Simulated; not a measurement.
Values are calculated unless marked as measured or tabulated.
Li2+, configuration 1s1. Code: a radial shooting solver on a logarithmic mesh with Libxc functionals. Model: non-relativistic Kohn-Sham, LDA (Slater exchange, Perdew-Wang correlation), spin-polarised, spherical densities, point nucleus; open shells are filled with parallel spins first.

Normalised radial functions P(r) = r R(r), r in bohr:

r	2s up
0.02034	0.0612
0.02239	0.0670
0.02484	0.0738
0.02735	0.0806
0.0301	0.0880
0.03314	0.0959
0.03648	0.1045
0.04015	0.1137
0.04455	0.1245
0.04904	0.1351
0.05398	0.1465
0.05942	0.1585
0.06541	0.1712
0.072	0.1846
0.07989	0.1997
0.08794	0.2143
0.0968	0.2292
0.1066	0.2444
0.1173	0.2597
0.1291	0.2749
0.1421	0.2897
0.1577	0.3049
0.1736	0.3177
0.1911	0.3288
0.2103	0.3378
0.2315	0.3441
0.2548	0.3468
0.2828	0.3451
0.3113	0.3383
0.3426	0.3256
0.3771	0.3063
0.4151	0.2797
0.457	0.2450
0.5071	0.1978
0.5582	0.1451
0.6144	0.0837
0.6763	0.0139
0.7444	-0.0632
0.8195	-0.1463
0.9093	-0.2407
1.001	-0.3291
1.102	-0.4156
1.213	-0.4966
1.335	-0.5686
1.469	-0.6279
1.617	-0.6712
1.795	-0.6972
1.976	-0.7003
2.175	-0.6828
2.394	-0.6461
2.635	-0.5925
2.9	-0.5257
3.218	-0.4440
3.543	-0.3653
3.9	-0.2886
4.293	-0.2182
4.725	-0.1573
5.201	-0.1076
5.771	-0.0668
6.353	-0.0403
6.993	-0.0227
7.697	-0.0118

2s up (empty): eigenvalue -18.552 eV, 1 radial node at r = 0.689 bohr, <r> = 2.27 bohr, 90 % of the charge inside 3.50 bohr.

Cost: the run behind this took 0.04 s of wall time on one thread (processor not recorded).
